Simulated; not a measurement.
Results of a calculation; reference values are marked as such.
All-electron atom: Ce16+ in [Kr] 4d6 (the NIST ground configuration).

Level of theory: scalar-relativistic Kohn-Sham, LDA (Slater exchange, Perdew-Wang correlation), spin-polarised, spherical densities, finite nucleus; open shells are filled with parallel spins first (spin-orbit coupling, left out, can overturn this in heavy ions); Fermi nuclear charge, rms radius 4.8771 fm (a radial shooting solver on a logarithmic mesh with Libxc functionals).

Energy parts (hartree):
part                       energy
total                  -8761.8234
kinetic                 9289.2205
electron-nucleus      -20685.1589
Hartree                 2824.2067
exchange-correlation    -190.0918

Orbitals (lengths in bohr, moments of r in powers of bohr):
| orbital | occ. | eigenvalue (hartree) | <r^4> | <1/r> |
|---|---|---|---|---|
| 1s up | 1 | -1491.446 | 1.780e-06 | 63.28 |
| 1s down | 1 | -1491.443 | 1.780e-06 | 63.28 |
| 2s up | 1 | -249.9054 | 0.0002934 | 14.59 |
| 2s down | 1 | -249.8236 | 0.0002933 | 14.59 |
| 2p up | 3 | -225.3261 | 0.0002144 | 13.82 |
| 2p down | 3 | -225.2595 | 0.0002143 | 13.83 |
| 3s up | 1 | -63.74644 | 0.01182 | 5.309 |
| 3s down | 1 | -63.69060 | 0.01178 | 5.311 |
| 3p up | 3 | -55.92805 | 0.01228 | 5.032 |
| 3p down | 3 | -55.86860 | 0.01223 | 5.034 |
| 3d up | 5 | -44.84292 | 0.01006 | 4.780 |
| 3d down | 5 | -44.76638 | 0.01002 | 4.780 |
| 4s up | 1 | -22.21357 | 0.2550 | 2.309 |
| 4s down | 1 | -21.99280 | 0.2560 | 2.309 |
| 4p up | 3 | -19.53982 | 0.3103 | 2.161 |
| 4p down | 3 | -19.32134 | 0.3124 | 2.159 |
| 4d up | 5 | -15.67035 | 0.4064 | 1.960 |
| 4d down | 1 | -15.45637 | 0.4121 | 1.956 |

The highest occupied level is 4d down at -420.59 eV. The density falls to 0.001 e/bohr^3 at r = 1.71 bohr. For comparison, the ionisation energy in NIST's Atomic Spectra Database is 435 eV (theoretical). In exact Kohn-Sham theory the highest level is minus the ionisation energy, but local and semilocal functionals leave it too shallow, through self-interaction and a potential that decays too fast; potentials with the right tail come closer. The electron density at the nucleus is 3.96e+05 e/bohr^3 (large components only). Summed over all electrons, <r^2> = 8.299 bohr^2, which gives a Langevin (diamagnetic) susceptibility term of -6.57 x 10^-6 cm^3/mol. The spin density at the nucleus is -8.216 e/bohr^3 (1s -1.063, 2s -5.466, 3s -2.005, 4s 0.318). Spin moment in Bohr magnetons: 4.

The calculation behind this took 0.19 s of wall time on one thread (processor not recorded).
